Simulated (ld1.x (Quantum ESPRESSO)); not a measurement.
Logarithmic derivatives: zirconium (Zr), ultrasoft

```
Element                 : Zr
Generator               : ld1.x (Quantum ESPRESSO) 7.5
Type                    : ultrasoft
Functional              : LDA (PZ)
Relativity              : scalar-relativistic
Frozen core             : [Kr]
Valence charge          : 4
Reference configuration : 4d1 5s0 5p0 (charge +3)
Partial waves           : 5s (bound, empty): rcut 2.10, rcutus 2.80 bohr; 5s channel at -0.65 Ry: rcut 2.10, rcutus 2.80 bohr; 5p (bound, empty): rcut 2.25, rcutus 2.80 bohr; 5p channel at 2.35 Ry: rcut 2.25, rcutus 2.80 bohr; 4d (bound): rcut 1.55, rcutus 1.75 bohr; 4d channel at -1.7 Ry: rcut 1.55, rcutus 1.75 bohr
Local potential         : all-electron potential smoothed inside 2.65 bohr (lloc = -2)
Core correction         : Bessel-smoothed model core, default radius (core density twice the valence density)
Augmentation charge     : PSQ, radius 1.65 bohr
```

The phase is arctan(r·u′/u) with u = r·R(r), unwrapped; energies in Ry, scanned from -4 to 5 Ry. A pole is an energy at which the radial function vanishes at the test radius. The pseudo phase is shifted by a multiple of π to meet the all-electron one at the reference energy, and phase errors are pseudo minus all-electron; the curves can meet again beyond the range given. Levels narrower than the energy grid can be missing from the lists of poles.

```
channel  radius (bohr)  reference energy (Ry)  poles, all-electron  poles, pseudo  unbroken range about the reference energy with phases within 0.05 rad  phase error 1 Ry above the reference energy (rad)
      s           3.06                  -1.79                -0.28    -0.28, 1.42                                                              below 1.1                                             -0.000
      p           3.06                  -1.39                 0.70     0.65, 3.58                                                              below 3.0                                             -0.008
      d           3.06                  -2.09          -1.83, 2.56    -1.83, 2.61                                                              below 4.7                                             -0.000
```

Phases in the d channel:

| E (Ry) | all-electron | pseudo |
| --- | --- | --- |
| -4.00 | 1.349 | 1.349 |
| -3.76 | 1.333 | 1.333 |
| -3.52 | 1.314 | 1.314 |
| -3.28 | 1.288 | 1.288 |
| -3.04 | 1.250 | 1.250 |
| -2.80 | 1.186 | 1.186 |
| -2.56 | 1.046 | 1.046 |
| -2.32 | 0.453 | 0.453 |
| -2.08 | -1.207 | -1.207 |
| -1.84 | -1.564 | -1.564 |
| -1.60 | -1.683 | -1.683 |
| -1.36 | -1.758 | -1.758 |
| -1.12 | -1.823 | -1.823 |
| -0.88 | -1.895 | -1.895 |
| -0.64 | -1.990 | -1.990 |
| -0.40 | -2.140 | -2.140 |
| -0.16 | -2.415 | -2.414 |
| 0.08 | -2.963 | -2.959 |
| 0.32 | -3.679 | -3.672 |
| 0.56 | -4.117 | -4.112 |
| 0.80 | -4.335 | -4.331 |
| 1.04 | -4.455 | -4.452 |
| 1.28 | -4.532 | -4.528 |
| 1.52 | -4.585 | -4.582 |
| 1.76 | -4.625 | -4.621 |
| 2.00 | -4.656 | -4.653 |
| 2.24 | -4.683 | -4.679 |
| 2.48 | -4.705 | -4.701 |
| 2.72 | -4.726 | -4.721 |
| 2.96 | -4.746 | -4.740 |
| 3.20 | -4.766 | -4.759 |
| 3.44 | -4.786 | -4.777 |
| 3.68 | -4.807 | -4.796 |
| 3.92 | -4.831 | -4.817 |
| 4.16 | -4.859 | -4.840 |
| 4.40 | -4.894 | -4.867 |
| 4.64 | -4.940 | -4.900 |
| 4.88 | -5.007 | -4.944 |

Timing: the calculation behind this took 2.3 s (wall time) on one thread (processor not recorded).
